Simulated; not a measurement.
Values are calculated unless marked as measured or tabulated.
All-electron atom: At2+ in [Hg] 6p3. Level of theory: Dirac Kohn-Sham, exchange-only LDA, spin-unpolarised, spherical densities, finite nucleus; open shells fill j = l - 1/2 first; Fermi nuclear charge, rms radius 5.5391 fm (a radial shooting solver on a logarithmic mesh with Libxc functionals).

Normalised radial functions P(r) = r R(r) (large component), r in bohr:

```
   r/bohr * 5f5/2 (the largest magnitude, 0.427, reaches the edge; | marks zero)
 0.001575                             *
 0.002186                             *
 0.003034                             *
 0.004212                             *
 0.005801                             *
 0.008052                             *
  0.01118                             *
  0.01552                             *
  0.02154                             *
   0.0299                             *
  0.04151                             *
  0.05763                             *
     0.08                             |*
    0.111                             | *
   0.1542                             |   *
    0.214                             |    *
   0.2947                             |     *
   0.4091                             |   *
   0.5679                            *|
   0.7884                      *      |
    1.094                *            |
    1.519            *                |
    2.109       *                     |
    2.928    *                        |
    4.064  *                          |
    5.642     *                       |
    7.832             *               |
    10.87                      *      |
    15.09                           * |
```

5f5/2 (empty): eigenvalue -4.701 eV, 1 radial node at r = 0.537 bohr, <r> = 4.90 bohr, 90 % of the charge inside 8.02 bohr.

Timing: the run behind this took 0.28 s (wall time) on one thread (processor not recorded).
